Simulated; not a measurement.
Cn, configuration [Rn] 5f14 6d10 7s2 (a chosen configuration; the ground configuration is not known). Method: scalar-relativistic Kohn-Sham, PBE, spin-polarised, spherical densities, finite nucleus; Fermi nuclear charge, rms radius 6.07 fm (estimated from 0.836 A^(1/3) + 0.57 fm); computed with a radial shooting solver on a logarithmic mesh with Libxc functionals. Some entries of the table are withheld. Estimate them.

orbital  occ.  eigenvalue (eV)  r(max) (bohr)
1s          2        -192146.8       0.005271
2s          2              (1)        0.03430
2p          6        -29387.67        0.03185
3s          2        -10474.38        0.09934
3p          6        -7880.917         0.1079
3d         10        -6304.534        0.08951
4s          2        -2984.879         0.2203
4p          6        -2145.792         0.2467
4d         10        -1546.063            (2)
4f         14        -989.2375         0.2103
5s          2        -768.8432         0.4391
5p          6        -489.9152         0.5034
5d         10              (3)            (4)
6s          2        -135.6070         0.8714
5f         14         -72.5490         0.6125
6p          6              (5)            (6)
7s          2          -9.2657          2.070
6d         10          -8.0898          1.391

Answer. 
(1) 2s eigenvalue (eV): -39109.15
(2) 4d r(max) (bohr): 0.2495
(3) 5d eigenvalue (eV): -271.8617
(4) 5d r(max) (bohr): 0.5537
(5) 6p eigenvalue (eV): -61.1405
(6) 6p r(max) (bohr): 1.061

Run time: the run behind this took 0.42 s (wall time) on one thread (processor not recorded).
